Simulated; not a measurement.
Reading a saddle point

A first-order saddle point of C2H10SeSi, singlet, PBE0-D4/def2-TZVP, with one imaginary mode of 860i cm⁻¹:

```
atom    x (Å)    y (Å)    z (Å)
 Si1   0.3806  -0.0994  -0.3677
  H2   1.8846   0.4936   0.3004
  C3  -0.3670  -1.6550   0.3222
  C4  -0.5521   1.1858  -1.3306
  H5   1.4052  -0.6203  -1.3441
  H6   1.3121   0.8300   0.9000
 Se7  -0.3325   1.2737   1.9054
  H8  -1.3644  -1.4683   0.7191
  H9   0.2544  -2.0385   1.1352
 H10  -0.3970  -2.4172  -0.4625
 H11  -0.0362   2.1475  -1.2658
 H12  -0.5907   0.8974  -2.3848
 H13  -1.5597   1.3174  -0.9356
 H14  -0.0374   0.1533   2.8090
```

Program: an electronic-structure code. Basis: def2-TZVPP and def2-QZVPP. Cores are frozen in the correlated methods. Filled d shells of the heavier atoms are correlated. The def2 sets are not built for correlating such inner shells, so the correlated values are less sure here. Extrapolation: Hartree–Fock as exp(−7.88 √X), correlation as X^−2.97.

Task: Which contacts change along the imaginary mode, and what lies on either side? (A judgement: the text doesn't fix the answer.)

Result: Computed: The step is C₂H₈Si (C[SiH2]C) + H₂Se → C₂H₈SeSi ([CH3][SiH]([CH3])[SeH]) + H₂, with the molecules in contact on both sides. Shortening one way: Si1–Se7, H2–H6; lengthening the same way: Si1–H2, H6–Se7.
```tsv
pair	one side (Å)	saddle (Å)	other side (Å)
Si1–Se7	4.23	2.75	2.29
H2–H6	2.35	0.89	0.75
Si1–H2	1.49	1.75	3.93
H6–Se7	1.47	1.98	3.27
```

Task: Which side is lower, and how far does the saddle lie above each? (Judge from chemistry; the value comes from the calculation.)

Result: The calculation gives: The side with Si1–Se7, H2–H6 short is lower by 11.15 kcal/mol; the saddle lies 55.85 kcal/mol above it and 44.70 kcal/mol above the other (CCSD(T) at an estimated basis limit (MP2 extrapolated from triple and quadruple zeta, plus CCSD(T) − MP2 in triple zeta); electronic energies).

T1 diagnostic: at most 0.011.

Labels in which every atom is bracketed show which atoms are joined, not bond orders.

For scale, one of the runs: CCSD(T)/def2-TZVPP, 292 basis functions, launched by `dft run in.yaml --threads 8 --pin off --events-out ev --progress --plain --max-ram 19148MiB`. Hardware: 8 CPU threads of an Intel Xeon 6975P-C, shared host. Wall time 46 s; peak host memory 10 GiB.
